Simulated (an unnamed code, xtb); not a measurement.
**C3H10BOP: which of two isomers lies lower**

Structure I: `CCOB(C)P`, a singlet. Structure II: `CCB(P)OC`, a singlet. Both are isolated molecules in the gas phase, relaxed with B3LYP-D3(BJ)/def2-SVP, each in the lowest conformer that the search found.

Task: Estimate which is lower in electronic energy at CCSD(T)/def2-SVP + ΔMP2/def2-TZVPP, and by roughly how much.

Result: The CCSD(T)/def2-SVP + ΔMP2/def2-TZVPP calculation puts structure I lower, by 0.240 eV.

How the difference moves with the method:

```
                             level               geometry  E(II) − E(I) (eV)  departure from the last row (eV)  job, with rough time for the two
                          GFN2-xTB               GFN2-xTB              +0.204                            −0.036                      optimisation
                         HF/STO-3G               GFN2-xTB              +0.214                            −0.026              single point, 0.32 s
                r2SCAN-D4/def2-SVP               GFN2-xTB              +0.290                            +0.049               single point, 3.5 s
             B3LYP-D3(BJ)/def2-SVP  B3LYP-D3(BJ)/def2-SVP              +0.250                            +0.010                optimisation, 71 s
                       HF/def2-SVP  B3LYP-D3(BJ)/def2-SVP              +0.242                            +0.002           part of the CCSD(T) run
                      MP2/def2-SVP  B3LYP-D3(BJ)/def2-SVP              +0.239                            −0.002           part of the CCSD(T) run
                  CCSD(T)/def2-SVP  B3LYP-D3(BJ)/def2-SVP              +0.234                            −0.006                      single point
CCSD(T)/def2-SVP + ΔMP2/def2-TZVPP  B3LYP-D3(BJ)/def2-SVP              +0.240                                                  single point, 56 s
```

As drawn, both hold the same kinds of bond in the same numbers.

The levels shown agree on the order. The largest departure from CCSD(T)/def2-SVP + ΔMP2/def2-TZVPP is that of r2SCAN-D4/def2-SVP, 0.049 eV. The last row adds to CCSD(T) the change of the MP2 difference between the two basis sets, here +0.006 eV.

With thermal terms from frequencies at re-optimised GFN2-xTB minima (ideal gas, soft modes damped towards free rotors, one conformer each, 298.15 K, 1 atm): the zero-point term adds +0.010 eV; ΔH is +0.251 and ΔG +0.250 eV.

The correlated steps freeze 10 core orbitals. Programs: unnamed code, xtb 6.7.1; the last row on 4 threads of Arm Neoverse V1 on a shared host.

Wall times with 16 atoms in the input: unnamed code (10 runs), 0.16 to 43 s each. They ran on 4 threads of Arm Neoverse V1. The machines were shared with other jobs. The unnamed code was a development build.
